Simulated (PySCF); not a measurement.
Polarisability and C₆ of U (uranium, neutral)

[Rn] 5f3 6d1 7s2, one real determinant. Calculation: PySCF 2.14, in ANO-RCC-VTZP (9s8p6d4f2g1h, 120 functions); scalar relativity by spin-free X2C-1e. Coupled (time-dependent) response in atomic units; α is the mean over directions. The basis has no added diffuse functions, which lowers α and C₆.

| method | mean α (bohr³) | α xx, yy, zz | C₆ (like pair) | S(−4) |
| --- | --- | --- | --- | --- |
| UHF | 181.2 | 182.1, 182.1, 179.5 | 3250 | 18390 |

S(−4) is the Cauchy moment in α(ω) = α(0) + S(−4) ω² + …

Reference α: 129 ± 17 bohr³ (recommended; Schwerdtfeger and Nagle, table of static dipole polarizabilities (2023 update)).

Spin-orbit coupling is absent.

Hartree-Fock lies above the reference because it lacks correlation, which contracts the outer shell.

α(iu) at UHF:

```
u (hartree)  α(iu) (bohr³)
          0          181.2
     0.0500          151.5
      0.100          109.1
      0.200          56.88
      0.300          35.06
      0.500          18.90
      0.750          11.71
       1.00          8.287
       1.50          4.946
       2.00          3.350
       3.00          1.881
       5.00         0.8679
```

The components differ because the open shell of this determinant is not spherical; for a pure term their mean is the scalar polarisability.

⟨L²⟩ = 40.17 against 72 for a pure L term, so this real determinant mixes terms. Spin-orbit coupling, absent here, splits the open shell strongly.
